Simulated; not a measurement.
Task: Species: Cf53+. Configuration: [Kr] 4d9 (the NIST ground configuration). Calculated with a radial shooting solver on a logarithmic mesh with Libxc functionals: non-relativistic Kohn-Sham, LB94 model potential, spin-polarised, spherical densities, point nucleus; open shells are filled with parallel spins first (spin-orbit coupling, left out, can overturn this in heavy ions); relativity is left out, which matters for an element this heavy. Some entries of the table are withheld. Estimate them.

orbital  occ.  eigenvalue (eV)  <r^2> (bohr^2)
1s down     1        -117484.4       0.0003173
1s up       1        -117484.4       0.0003173
2s up       1        -22877.45        0.004844
2s down     1        -22876.63        0.004844
2p up       3        -22272.62        0.003549
2p down     3        -22272.18        0.003549
3s up       1        -7825.495         0.02817
3s down     1        -7825.483         0.02817
3p up       3        -7533.460         0.02557
3p down     3        -7533.192         0.02557
3d up       5        -6990.267             (1)
3d down     5        -6989.337             (2)
4s up       1        -3655.368          0.1086
4s down     1        -3652.888          0.1086
4p up       3        -3518.326             (3)
4p down     3        -3515.878             (4)
4d up       5        -3271.035             (5)
4d down     4        -3268.841             (6)

Result: 
(1) 3d up <r^2> (bohr^2): 0.01919
(2) 3d down <r^2> (bohr^2): 0.01920
(3) 4p up <r^2> (bohr^2): 0.1061
(4) 4p down <r^2> (bohr^2): 0.1061
(5) 4d up <r^2> (bohr^2): 0.09841
(6) 4d down <r^2> (bohr^2): 0.09839

Timing: the calculation behind this needed 0.18 s on one thread (processor not recorded).
